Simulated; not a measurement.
Results of a calculation; reference values are marked as such.
Question: Numerical settings for neutral oganesson, [Rn] 5f14 6d10 7s2 7p6. Level of theory: Dirac Kohn-Sham, BLYP, spin-unpolarised, spherical densities, finite nucleus; Fermi nuclear charge, rms radius 6.14 fm (estimated from 0.836 A^(1/3) + 0.57 fm) (a radial shooting solver on a logarithmic mesh with Libxc functionals). The defaults (mesh step 0.008 in ln r, mesh end at 40 bohr or more with all orbitals vanishing there, Anderson mixing 0.5 over 9 steps, residual threshold near 1e-9 with the energy settled to 1e-9 hartree or 1e-11 of itself, here a cap of 86 iterations) give E = -54844.413 hartree and 7p3/2 at -5.362 eV in 14 iterations. Times are rough (one thread of a shared host). One setting is changed at a time: mesh step in ln r 0.05; mesh step in ln r 0.08; mesh step in ln r 0.03; mesh end (bohr) 12; mesh end (bohr) 3; residual threshold 0.001; residual threshold 1e-13; mixing 2.5; linear mixing, mixing 1; linear mixing, mixing 0.2; mixing history 20; iteration cap 8. Which runs fail to converge, and which converge to a wrong energy?

Answer: Not converged within the cap: mesh step in ln r 0.08; linear mixing, mixing 1; linear mixing, mixing 0.2; iteration cap 8. Settled on a wrong energy, with an occupied level pushed above zero by the early mesh end: mesh end (bohr) 3 (+4.16 hartree). Apart from these: settings that end as converged yet miss the energy by more than 1 mhartree: mesh step in ln r 0.05 (+0.00153 hartree).

Time and hardware: 13 timed runs behind this (5 unconverged or failed) lasted 0.03 to 5.9 s of wall time each (median 0.26 s), on one thread of Arm Neoverse N1. The machines were shared, so the times are rough.
